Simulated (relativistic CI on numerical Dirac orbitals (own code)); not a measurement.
**Line list: Forbidden lines, Fr61+**

Computed by Dirac-Coulomb-Breit CI, orbitals from a KLI potential per configuration, a model potential for QED, unscaled Slater integrals (own radial code, finite nucleus).

Configuration list (outside the closed core [Ne]): 3s2 3p6 3d8, 3s2 3p5 3d9, 3s2 3p4 3d10, 3s 3p6 3d9, 3p6 3d10, 3s 3p5 3d10, 3s2 3p6 3d7 4s, 3s2 3p6 3d7 4p, 3s2 3p4 3d9 4s, 3s2 3p6 3d7 4d, 3s2 3p4 3d9 4p, 3s2 3p5 3d8 4s, 3s2 3p6 3d7 4f, 3s2 3p4 3d9 4d, 3s2 3p5 3d8 4p, 3s 3p5 3d9 4s. Levels of other configurations are missing.

| λ vac (Å) | Lower | Upper | Type | A (s⁻¹) | E lower (Ry) | E upper (Ry) |
| --- | --- | --- | --- | --- | --- | --- |
| 4.6881 | 3s2 3p6 3d8 3F_4 [1] | 3s2 3p6 3d7 4s 3P_2 [53] | E2 | 2.01e+10 | 0.000 | 194.380 |
| 4.6914 | 3s2 3p6 3d8 3F_4 [1] | 3s2 3p6 3d7 4s 3H_6 [51] | E2 | 2.03e+10 | 0.000 | 194.241 |
| 4.6960 | 3s2 3p6 3d8 3F_4 [1] | 3s2 3p6 3d7 4s 5P_3 [50] | E2 | 7.68e+09 | 0.000 | 194.050 |
| 4.7047 | 3s2 3p6 3d8 3F_4 [1] | 3s2 3p6 3d7 4s 3F_4 [47] | E2 | 7.87e+09 | 0.000 | 193.693 |
| 4.7099 | 3s2 3p6 3d8 3F_4 [1] | 3s2 3p6 3d7 4s 5F_5 [45] | E2 | 1.53e+10 | 0.000 | 193.479 |
| 4.7236 | 3s2 3p6 3d8 3F_4 [1] | 3s2 3p6 3d7 4s 5F_4 [42] | E2 | 7.54e+09 | 0.000 | 192.917 |
| 4.9420 | 3s2 3p6 3d8 3F_4 [1] | 3s2 3p6 3d7 4s 1D_2 [37] | E2 | 1.30e+10 | 0.000 | 184.393 |
| 4.9473 | 3s2 3p6 3d8 3F_4 [1] | 3s2 3p6 3d7 4s 3D_3 [36] | E2 | 1.90e+10 | 0.000 | 184.195 |
| 4.9644 | 3s2 3p6 3d8 1D_2 [2] | 3s2 3p6 3d7 4s 1D_2 [37] | E2 | 1.92e+10 | 0.832 | 184.393 |
| 4.9652 | 3s2 3p6 3d8 3F_4 [1] | 3s2 3p6 3d7 4s 3P_2 [34] | E2 | 1.53e+10 | 0.000 | 183.532 |
| 4.9700 | 3s2 3p6 3d8 3F_3 [4] | 3s2 3p6 3d7 4s 5P_2 [49] | E2 | 1.56e+10 | 10.591 | 193.944 |
| 4.9768 | 3s2 3p6 3d8 3F_3 [4] | 3s2 3p6 3d7 4s 3F_4 [47] | E2 | 2.16e+10 | 10.591 | 193.693 |
| 4.9821 | 3s2 3p6 3d8 3P_2 [5] | 3s2 3p6 3d7 4s 3P_2 [53] | E2 | 2.55e+10 | 11.472 | 194.380 |
| 4.9843 | 3s2 3p6 3d8 1D_2 [2] | 3s2 3p6 3d7 4s 1P_1 [35] | E2 | 4.39e+10 | 0.832 | 183.660 |
| 4.9921 | 3s2 3p6 3d8 3F_4 [1] | 3s2 3p6 3d7 4s 3F_4 [33] | E2 | 4.27e+10 | 0.000 | 182.542 |
| 4.9922 | 3s2 3p6 3d8 3F_3 [4] | 3s2 3p6 3d7 4s 3F_3 [43] | E2 | 2.63e+10 | 10.591 | 193.129 |
| 5.0009 | 3s2 3p6 3d8 3P_2 [5] | 3s2 3p6 3d7 4s 3F_4 [47] | E2 | 1.22e+10 | 11.472 | 193.693 |
| 5.0011 | 3s2 3p6 3d8 3F_4 [1] | 3s2 3p6 3d7 4s 5F_5 [32] | E2 | 1.13e+10 | 0.000 | 182.213 |
| 5.0149 | 3s2 3p6 3d8 1D_2 [2] | 3s2 3p6 3d7 4s 3F_4 [33] | E2 | 1.52e+10 | 0.832 | 182.542 |
| 5.0157 | 3s2 3p6 3d8 1S_0 [3] | 3s2 3p6 3d7 4s 1D_2 [37] | E2 | 1.69e+10 | 2.710 | 184.393 |

Terms are leading LS components. Brackets give the number of a level in order of energy, since labels repeat. The list gives strong lines, with weight on those to low levels, among the lowest 200 of 1397 levels, so that lines to higher ones, which can be the strongest, are missing. Levels whose partners in the same complex of configurations lie outside the list can be far off, and so can their lines. Rates are taken at the computed energies, electric ones in the length gauge.

At this charge energies of transitions that change n are usually good to better than 1 %, and those within a shell (Δn = 0) to a few per cent.

LS names give the leading component of a level, which can be under half, so a name can repeat, a term be missing and a line seem to break the LS rules.

Cost: the run behind this took 1.7 s on one thread (processor not recorded).
